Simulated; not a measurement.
Reactions of `[NH2][SnH2][CH2][SiH3]`.

Program: an electronic-structure code. Geometries: PBE0-D4/def2-TZVP. ΔE: electronic, gas phase. CCSD(T)/CBS is the MP2 limit (def2-TZVPP, def2-QZVPP) plus CCSD(T) − MP2 in def2-TZVPP, frozen cores. This one scheme is used for every species. def2 core potentials past Kr. For Sn outer-core shells are correlated without core-valence functions, which leaves a few kJ/mol of doubt a bond. One conformer a species, not always the lowest.

Problem. Order these by ΔE at CCSD(T)/CBS, lowest first. (Estimate.)
A. `[NH2][SnH2][CH2][SiH3]` + `OB[SiH3]` → `[SiH3]BOC[SiH3]` + `[NH2][SnH3]`
B. `[NH2][SnH2][CH2][SiH3]` + CH₃OH → `C[O][SnH2][NH2]` + `C[SiH3]`
C. `[NH2][SnH2][CH2][SiH3]` + H₂ → `[NH2][SnH3]` + `C[SiH3]`
D. `[NH2][SnH2][CH2][SiH3]` + `O[SiH2]S` → `O[SiH2]SC[SiH3]` + `[NH2][SnH3]`

Solution. B (-8.1 kcal/mol), C (-4.7 kcal/mol), D (+15.3 kcal/mol), A (+26.5 kcal/mol).

Largest T1 diagnostic: 0.015, for `[SiH3]BOC[SiH3]`.

Wall times of runs on species here: PBE0-D4/def2-TZVP vibrational analysis (7 runs), 0.15 s to 2.2 min each. They ran on 2 to 4 threads of various AMD EPYC and Arm Neoverse processors (where recorded). Some shared hosts; development build.
